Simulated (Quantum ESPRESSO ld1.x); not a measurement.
Values are calculated unless marked as measured or tabulated.
Ac, configuration [Rn] 6d1 7s2. Level of theory: scalar-relativistic Kohn-Sham, LDA (Slater exchange, Perdew-Wang correlation), spin-polarised, spherical densities, point nucleus; open shells are filled with parallel spins first (ld1.x of Quantum ESPRESSO 7.5). Some entries of the table are withheld. Estimate them.

orbital,occ.,eigenvalue (hartree),<r> (bohr)
1s down,1,-3933.79,0.01432
1s up,1,-3933.79,0.01432
2s up,1,-726.252,0.06019
2s down,1,-726.252,0.06019
2p up,3,-609.820,0.05564
2p down,3,-609.820,0.05564
3s up,1,-181.090,0.1553
3s down,1,-181.089,0.1553
3p up,3,-148.503,0.1588
3p down,3,-148.503,0.1588
3d up,5,-118.815,0.1443
3d down,5,-118.814,0.1443
4s up,1,-44.9625,0.3378
4s down,1,-44.9622,0.3378
4p up,3,-34.3074,0.3628
4p down,3,-34.3071,0.3628
4d up,5,-23.1140,0.3776
4d down,5,-23.1136,0.3775
4f up,7,-11.0626,0.3788
4f down,7,-11.0622,0.3788
5s up,1,-9.65978,0.7135
5s down,1,-9.65871,0.7135
5p up,3,-6.43444,0.8046
5p down,3,-6.43338,0.8046
5d up,5,-2.94610,0.9612
5d down,5,-2.94492,0.9611
6s up,1,-1.50211,1.598
6s down,1,-1.49672,1.595
6p up,3,-0.74796,1.979
6p down,3,-0.73836,1.972
7s up,1,(1),4.272
7s down,1,(2),4.346
6d up,1,-0.09300,3.509
6d down,0,-0.07966,3.581

Answer. 
(1) 7s up eigenvalue (hartree): -0.15528
(2) 7s down eigenvalue (hartree): -0.14352

The run behind this took 1 s of wall time on one thread of Intel Xeon at 2.6 GHz. The host was shared with other jobs.
